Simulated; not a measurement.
`CN[SiH2]C=O` + `B[SiH2]N=C` → `B[SiH2]C=O` + `C=N[SiH2]NC`  (redistribution)

Computed with an electronic-structure code on PBE0-D4/def2-TZVP structures; ΔE is electronic, products minus reactants. CCSD(T)/CBS adds triple-zeta CCSD(T) − MP2 to the extrapolated MP2 energy (def2 sets, frozen cores). Functionals use def2-TZVPP. Each species was taken in one conformer, which may not be the lowest.

```
             level  ΔE (kJ/mol)
         r2SCAN-D4        -14.5
           PBE0-D4        -12.0
           ωB97X-V         -8.9
               PBE        -15.9
              PBE0        -12.2
    MP2/def2-QZVPP        -10.4
SCS-MP2/def2-QZVPP         -9.1
    CCSD/CBS(def2)         -9.5
```

Problem. What does CCSD(T)/CBS give? (An estimate is asked.)

Solution. The calculation gave: -10.5 kJ/mol. The listed levels differ from it by -4.0, -1.5, 1.6, -5.4, -1.7, 0.1, 1.4, 1.0 kJ/mol.

Largest T1 diagnostic among the species: 0.016.

In def2-TZVPP, CCSD(T) changes the Hartree–Fock value by −3.2 kJ/mol (the triples alone add −1.1 kJ/mol) and MP2 changes it by −3.1 kJ/mol. From PBE to PBE0 (25 % exact exchange), in def2-TZVPP and without D4, ΔE moves by +3.7 kJ/mol.

CCSD(T)/CBS has its own doubt, a few kJ/mol and more with outer-core shells, so smaller differences from it don't rank the levels.

Wall times of runs on species here (9 to 13 atoms): PBE0-D4/def2-TZVPP single point (4 runs), 2.4 to 2.9 s each; wB97X-V/def2-TZVPP single point (4 runs), 7 to 9 s each; PBE0-D4/def2-TZVP relaxation (4 runs), 25 to 95 s each; CCSD(T)/def2-TZVPP single point (4 runs), 60 s to 3.1 min each. They ran on 2 to 4 threads of various AMD EPYC and Arm Neoverse processors. The hosts were shared, and the program was a development build.
